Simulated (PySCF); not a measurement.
## Electron correlation in Si²⁺ (silicon, charge +2)

[Ne] 3s1 3p1, high-spin 3P determinant (an excited configuration). Computed with PySCF 2.14 in aug-cc-pwCVTZ, with the non-relativistic Hamiltonian (point nucleus). Frozen: 1s2; 10 electrons correlated.

```tsv
level	correlation energy (mhartree)
CCSD	-256.91
(T)	-1.57
CCSD(T)	-258.48
```

Diagnostics: T1 = 0.0035, D1 = 0.0125, largest double amplitude 0.036.

Cost of the coupled-cluster step: 20 s of wall time on 1 thread of Neoverse-V1 (shared host), for 10 correlated electrons.

Iterations:

```
CC2 = 0
CCSD nocc = (np.int64(6), np.int64(4)), nmo = (74, 74)
frozen orbitals [[0], [0]]
max_cycle = 100
direct = 0
conv_tol = 1e-08
conv_tol_normt = 1e-06
diis_space = 8
diis_start_cycle = 0
Init t2, MP2 energy = -0.25086579925752
Init E_corr(UCCSD) = -0.250865799258253
cycle = 1  E_corr(UCCSD) = -0.255145511522121  dE = -0.00427971226  norm(t1,t2) = 0.0188829
cycle = 2  E_corr(UCCSD) = -0.256454670289242  dE = -0.00130915877  norm(t1,t2) = 0.00771377
cycle = 3  E_corr(UCCSD) = -0.25694092267001  dE = -0.000486252381  norm(t1,t2) = 0.00365598
cycle = 4  E_corr(UCCSD) = -0.256912138637471  dE = 2.87840325e-05  norm(t1,t2) = 0.000372701
cycle = 5  E_corr(UCCSD) = -0.256902841871679  dE = 9.29676579e-06  norm(t1,t2) = 7.03328e-05
cycle = 6  E_corr(UCCSD) = -0.256905383445321  dE = -2.54157364e-06  norm(t1,t2) = 1.17965e-05
cycle = 7  E_corr(UCCSD) = -0.256905341676213  dE = 4.17691081e-08  norm(t1,t2) = 1.56796e-06
cycle = 8  E_corr(UCCSD) = -0.256905292378924  dE = 4.92972886e-08  norm(t1,t2) = 2.7001e-07
cycle = 9  E_corr(UCCSD) = -0.256905294079502  dE = -1.70057779e-09  norm(t1,t2) = 3.67134e-08
UCCSD converged
E(UCCSD) = -288.0571424056021  E_corr = -0.2569052940795022
UCCSD(T) correction = -0.00157168428766248
```
